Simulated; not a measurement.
The numbers below are computed, except where a source is named.
The rhodium ion Rh24+, configuration [Ar] 3d3 (the NIST ground configuration).

Code: a radial shooting solver on a logarithmic mesh with Libxc functionals. Model: scalar-relativistic Kohn-Sham, r2SCAN, spin-polarised, spherical densities, finite nucleus; open shells are filled with parallel spins first (spin-orbit coupling, left out, can overturn this in heavy ions); meta-GGA in the generalised Kohn-Sham scheme; Fermi nuclear charge, rms radius 4.4945 fm.

Energy parts (hartree):
total: -4434.82964
kinetic: 4605.89036
electron-nucleus: -9915.12378
Hartree: 980.60046
exchange-correlation: -106.19668

Orbitals (lengths in bohr, moments of r in powers of bohr; r(90%) holds 90 % of the orbital's charge):
| orbital | occ. | eigenvalue (hartree) | r(90%) | <r^4> | <1/r> |
|---|---|---|---|---|---|
| 1s up | 1 | -884.7924 | 0.0585 | 5.379e-06 | 47.04 |
| 1s down | 1 | -884.7922 | 0.0585 | 5.378e-06 | 47.04 |
| 2s up | 1 | -159.4901 | 0.218 | 0.0009387 | 10.72 |
| 2s down | 1 | -159.0816 | 0.217 | 0.0009322 | 10.75 |
| 2p up | 3 | -146.7403 | 0.200 | 0.0006701 | 10.36 |
| 2p down | 3 | -146.4372 | 0.199 | 0.0006639 | 10.38 |
| 3s up | 1 | -53.19533 | 0.527 | 0.03289 | 4.057 |
| 3s down | 1 | -52.75012 | 0.530 | 0.03342 | 4.030 |
| 3p up | 3 | -48.99160 | 0.528 | 0.03250 | 3.903 |
| 3p down | 3 | -48.51742 | 0.530 | 0.03312 | 3.876 |
| 3d up | 3 | -42.96628 | 0.495 | 0.02462 | 3.715 |
| 3d down | 0 | -42.37085 | 0.499 | 0.02533 | 3.698 |

The highest occupied level is 3d up at -1169.2 eV. The density falls to 0.001 e/bohr^3 at r = 1.05 bohr. For comparison, the ionisation energy in NIST's Atomic Spectra Database is 1202 eV (theoretical). In exact Kohn-Sham theory the highest level is minus the ionisation energy, but local and semilocal functionals leave it too shallow, through self-interaction and a potential that decays too fast; potentials with the right tail come closer. The spin density at the nucleus is -4.27 e/bohr^3 (1s -0.18, 2s -25.09, 3s 21.00). The electron density at the nucleus is 1.239e+05 e/bohr^3 (large components only). Spin moment in Bohr magnetons: 3. Summed over all electrons, <r^2> = 1.696 bohr^2, which gives a Langevin (diamagnetic) susceptibility term of -1.34 x 10^-6 cm^3/mol.

Time and hardware: the calculation behind this took 0.11 s (wall time) on one thread of Arm Neoverse V2. The host was shared with other jobs.
